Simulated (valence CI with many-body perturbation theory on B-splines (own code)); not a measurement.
Results of a calculation; reference values are marked as such.
## Basis-set convergence for Rn IV

Level of theory: relativistic CI+MBPT: five valence electrons over a frozen Dirac-Fock core [Xe] 4f14 5d10, a basis of 9 s, 9 p, 8 d, 6 f, 3 g, 1 h functions for each j, with the one-electron correlation potential Σ1, the two-electron term Σ2, the three-electron term Σ3, Breit, model QED; selected CI, second order for the rest, scaled by the run's own slope (own B-spline code, finite nucleus).

No measured levels were compared; by estimate levels hold to about 250 cm⁻¹ or 0.2 % of their energy and the worst to 1 %, as in measured heavy ions of charge 2 to 7; those with d or f electrons hold less well. Among the levels kept, up to 1500 cm⁻¹ of a level comes from second order outside the variational space, and about a tenth of that is noise between levels of different J, which matters for small intervals.

The reference run has the lowest level (6s^2 6p1/2^2 6p3/2) J=3/2 and an ionisation energy of 38.1671 eV. Its largest variational space holds 20000 state functions.

Levels are named by their leading jj configuration (3d3/2^4 stands for four electrons in 3d with j = 3/2), which in mixed levels can hold well under half, so a name can repeat and another be missing. Letters in brackets count levels of one name in rising energy.

Changed runs:
A. basis 6 s, 6 p, 5 d, 3 f, 1 g
B. basis 5 s, 5 p, 4 d, 2 f

Excitation energies of the reference run in cm⁻¹, and shifts in cm⁻¹:

| Level | Reference | A | B |
| --- | --- | --- | --- |
| (6s^2 6p1/2 6p3/2^2) J=3/2 | 30366 | -39 | -155 |
| (6s^2 6p1/2 6p3/2^2) J=5/2 | 37086 | +27 | +46 |
| (6s^2 6p1/2 6p3/2^2) J=1/2 | 47016 | +64 | +270 |
| (6s^2 6p3/2^3) J=3/2 | 78356 | +4.9 | +76 |
| (6s^2 6p1/2^2 6d3/2) J=3/2 | 118962 | +78 | +230 |
| (6s^2 6p1/2^2 6d5/2) J=5/2 [a] | 122161 | -37 | -106 |
| (6s^2 6p1/2^2 7s) J=1/2 | 126786 | -136 | -475 |
| (6s^2 6p1/2^2 6d5/2) J=5/2 [b] | 133017 | +42 | +134 |
| (6s 6p1/2^2 6p3/2^2) J=3/2 | 141856 | -15 | -86 |
| (6s 6p1/2^2 6p3/2^2) J=1/2 | 143489 | -20 | -99 |
| (6s^2 6p1/2 6p3/2 6d3/2) J=5/2 | 151602 | +58 | +135 |
| (6s^2 6p1/2 6p3/2 6d3/2) J=1/2 [a] | 152374 | +26 | +27 |
| Ionisation energy (eV) | 38.1671 | -0.0292 | -0.0925 |

Run times: 3 timed runs behind this needed 1.8 to 4.1 min of wall time each, on one thread of Arm Neoverse V2. The hosts were shared with other jobs, which can slow a run.
